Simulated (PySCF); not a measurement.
## Vertical excitation energies

Compound: Ag(py)(N(SiH3)2), C5H11AgN2Si2 (singlet state).
SMILES: `[SiH3][N]([SiH3])[Ag]<-[n]1ccccc1`

Computed, not measured: TDDFT CAM-B3LYP/def2-SVPD, vertical, gas phase, core orbitals frozen in the response, def2 core potentials past Kr (PySCF 2.14.0, density-fitted response routines). Isolated species at its PBE0-D3(BJ)/def2-SVP geometry, gas phase. Spin–orbit coupling is left out.

List the vertical singlet excitations with oscillator strengths and describe the spectrum.

```tsv
state	E (eV)	ν̃ (cm⁻¹)	f	main configurations (H = HOMO, L = LUMO)
S1	4.07	32860	0.0003	H→L (97%)
S2	4.40	35450	0.0026	H-1→L (86%), H-4→L (11%)
S3	4.60	37120	0.0088	H→L+2 (65%), H→L+4 (26%)
S4	4.77	38500	0.0001	H→L+1 (98%)
S5	5.14	41420	0.0000	H-1→L+1 (88%), H-4→L+1 (11%)
S6	5.30	42770	0.0008	H-1→L+2 (52%), H→L+3 (19%), H-1→L+4 (17%)
S7	5.51	44450	0.039	H-6→L (75%), H-10→L+1 (12%)
S8	5.56	44820	0.058	H→L+3 (63%), H-1→L+2 (15%)
S9	5.62	45320	0.0012	H→L+5 (93%)
S10	5.71	46090	0.0004	H-4→L (61%), H-11→L (15%), H-1→L (11%)
```

Triplets, Tamm–Dancoff:

```tsv
state	E (eV)	λ (nm)	main configurations (H = HOMO, L = LUMO)
T1	4.07	304.7	H→L (96%)
T2	4.25	291.4	H-6→L+1 (53%), H-10→L (22%), H-5→L (12%)
T3	4.29	288.9	H-1→L (77%), H-4→L (17%)
T4	4.33	286.5	H→L+2 (58%), H→L+4 (28%)
```

The lowest singlet comes at 304 nm (393 kJ/mol) in the ultraviolet; it is dark (f under 0.0005); its leading configuration is HOMO→LUMO (97%). The strongest level in the table is S8 at 5.56 eV (223 nm, f = 0.058). For S1 the Löwdin share of silver is 9% in HOMO and at most 13% in LUMO. Of the 10 states listed, 2 reach f = 0.01 and 4 stay under 0.0005. The listed states span 1.64 eV, and the widest gap between neighbours is 0.36 eV (S4 to S5). The window holds the lowest 10 singlets.

Time and hardware: the TDDFT CAM-B3LYP/def2-SVPD run behind this (21 atoms in its input) needed 4.3 min of wall time on one thread of Arm Neoverse V1, with a peak memory of 2 GiB. The host was shared, so the time is rough.
